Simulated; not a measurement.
Polarisability of the californium ion Cf5+, [Rn] 5f7, at imaginary frequency. All-electron calculation, scalar-relativistic Kohn-Sham, PBE, spin-polarised, spherical densities, finite nucleus; open shells are filled with parallel spins first (spin-orbit coupling, left out, can overturn this in heavy ions); Fermi nuclear charge, rms radius 5.84 fm (estimated from 0.836 A^(1/3) + 0.57 fm). Program: a radial shooting solver on a logarithmic mesh with Libxc functionals. Response by self-consistent Sternheimer equations with the Hartree and adiabatic LDA kernel, the relativistic mass of each level held fixed and spin-orbit coupling left out.

w (hartree),alpha1(iw) (bohr^3)
0.00266,4.782
0.0143,4.782
0.0360,4.779
0.0697,4.771
0.118,4.751
0.186,4.707
0.280,4.617
0.413,4.445
0.605,4.135
0.892,3.623
1.35,2.875
2.12,1.970
3.59,1.102
6.94,0.4516
17.5,0.1059

Static values: alpha1 = 4.782 bohr^3 (0.7086 angstrom^3; uncoupled 9.084). C6 = 30.37, triple-dipole C9 = 102.3 atomic units. One-pole (London) frequency 4 C6 / (3 alpha1^2) = 1.771 hartree, against 2.507 for minus the highest occupied eigenvalue.

The run behind this took 2.3 s (wall time) on one thread (processor not recorded).
